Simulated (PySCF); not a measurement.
## Yb(CH3)3: from a saddle point downhill

PySCF 2.14.0, RKS PBE0, Yb lcecp-1-SVP with ECP59, C def2-SVP, H def2-SVP; non-relativistic Hamiltonian with scalar-relativistic core potentials where named; density fitting; no spin-orbit coupling. Relaxed within the symmetry of its start, the geometry (C3h) is

```xyz
13

Yb    0.0000    0.0000    0.0000
C     2.3453   -0.0066    0.0000
H     2.7800    0.5126   -0.8778
H     2.7800    0.5126    0.8778
H     2.7871   -1.0221    0.0000
C    -1.1669    2.0344    0.0000
H    -1.8339    2.1513   -0.8778
H    -1.8339    2.1513    0.8778
H    -0.5084    2.9248    0.0000
C    -1.1784   -2.0277    0.0000
H    -0.9461   -2.6639   -0.8778
H    -0.9461   -2.6639    0.8778
H    -2.2787   -1.9027    0.0000
```

and its lowest harmonic modes are -73, -66, -66, -49, 95, 95 cm⁻¹ (negative: unstable). It was moved along the lowest mode and relaxed again, within the group C3 that the move left.

(1) Where does it end, and how much lower?

(2) How do the contacts change?

No frequency check is given for the end, and other unstable modes may remain.

An lcecp potential fixes the number of 4f electrons, so in runs with it no electron can move into or out of that shell.

State: singlet in the valence, with the 4f electrons in the core potential.

Results:

(1) In C3, 0.054 eV lower, after 17 steps:
```xyz
13

Yb    0.0000    0.0000    0.7214
C     2.2149   -0.0036    0.0134
H     2.3540    0.7046   -0.8268
H     2.9551    0.2956    0.7820
H     2.5372   -0.9955   -0.3576
C    -1.1043    1.9200    0.0134
H    -1.7872    1.6863   -0.8268
H    -1.7335    2.4114    0.7820
H    -0.4065    2.6951   -0.3576
C    -1.1106   -1.9164    0.0134
H    -0.5668   -2.3909   -0.8268
H    -1.2216   -2.7070    0.7820
H    -2.1307   -1.6995   -0.3576
```

(2) 
| contact | saddle (Å) | end (Å) |
| --- | --- | --- |
| Yb1–C2 (CH3) | 2.345 | 2.325 |
| Yb1–C6 (CH3) | 2.345 | 2.325 |
| Yb1–C10 (CH3) | 2.345 | 2.325 |

Cost: 3 timed runs behind this (inputs of 13 atoms) took 48 s to 3.2 min of wall time each, on 2 threads of Arm Neoverse V2. The hosts were shared, so the times are rough.
